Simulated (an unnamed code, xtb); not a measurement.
PBE against PBE0 for SiO(CH3)2, multiplicity 1. Each level is taken at its own relaxed geometries (xtb for GFN2-xTB; the unnamed code for the rest; where no basis is named, def2-TZVP; correlated levels with the program's default frozen cores; DFT functionals carry a dispersion term only where D3 is named).

The structure compared is the lowest at PBE0 among those that both levels reach and that pass the checks made (modes over 15 cm⁻¹, clear bonding, no singlet with degenerate open orbitals and, where defined, T1 under 0.022 for singlets or 0.03 for open shells and <S²> within 0.1 of the pure value). Its geometry at PBE0:

```xyz
10

Si     0.8010     0.0000    -0.1096
O      2.3070     0.0000    -0.3155
C     -0.2233     1.5413     0.0304
H      0.4051     2.4276    -0.0549
H     -0.9868     1.5663    -0.7529
H     -0.7490     1.5654     0.9898
C     -0.2233    -1.5413     0.0305
H      0.4050    -2.4276    -0.0552
H     -0.7487    -1.5656     0.9900
H     -0.9871    -1.5661    -0.7526
```
Charge 0, spin multiplicity 1.

| quantity | GFN2-xTB | PBE | PBE0 | MP2 | PBE − PBE0 |
|---|---|---|---|---|---|
| Cs saddle (mode on H atoms) above the C2v minimum (kcal/mol) | 0.1 | 0.3 | 0.3 | 0.3 | 0.0 |
| mean C–H bond (Å) | 1.088 | 1.100 | 1.093 | 1.092 | +0.007 |
| mean C–Si bond (Å) | 1.895 | 1.870 | 1.856 | 1.859 | +0.014 |
| mean O–Si bond (Å) | 1.510 | 1.539 | 1.520 | 1.534 | +0.019 |
| highest mode (cm⁻¹) | 3047 | 3083 | 3165 | 3190 | -82 |
| harmonic zero-point energy (kcal/mol) | 48.26 | 46.53 | 47.93 | 48.34 | -1.40 |

Energy differences are electronic, without zero-point terms. The ab initio and DFT runs are restricted. MP2 started from a stationary point reached with PBE0/def2-TZVP. Only some starts were tried; other isomers or loose complexes may lie lower. Modes are matched by rank, not by symmetry. 

PBE0 is itself an approximate functional, so these are differences between two approximations. Differences are taken before rounding.
Bonds are judged by distance (1.2 times the sum of covalent radii, 1.32 for bridging hydrogen, 1.5 where pieces are held stiffly; atoms across a flat four-ring of two O, N, S or halogen bridges, and doubly bridged s-block atoms, are not joined).
